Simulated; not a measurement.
Polarisability of the polonium ion Po+, [Hg] 6p3, at imaginary frequency. Method: scalar-relativistic Kohn-Sham, LDA (Slater exchange, Perdew-Wang correlation), spin-polarised, spherical densities, finite nucleus; open shells are filled with parallel spins first (spin-orbit coupling, left out, can overturn this in heavy ions); Fermi nuclear charge, rms radius 5.5628 fm; computed with a radial shooting solver on a logarithmic mesh with Libxc functionals. Response by self-consistent Sternheimer equations with the Hartree and adiabatic LDA kernel, the relativistic mass of each level held fixed and spin-orbit coupling left out.

| w (hartree) | alpha1(iw) (bohr^3) |
|---|---|
| 0.00266 | 25.76 |
| 0.0143 | 25.73 |
| 0.0360 | 25.58 |
| 0.0697 | 25.09 |
| 0.118 | 23.95 |
| 0.186 | 21.80 |
| 0.280 | 18.49 |
| 0.413 | 14.39 |
| 0.605 | 10.26 |
| 0.892 | 6.792 |
| 1.35 | 4.223 |
| 2.12 | 2.429 |
| 3.59 | 1.200 |
| 6.94 | 0.4473 |
| 17.5 | 0.1054 |

Static values: alpha1 = 25.76 bohr^3 (3.817 angstrom^3; uncoupled 40.53).

Timing: the calculation behind this needed 4.4 s (wall time) on one thread (processor not recorded).
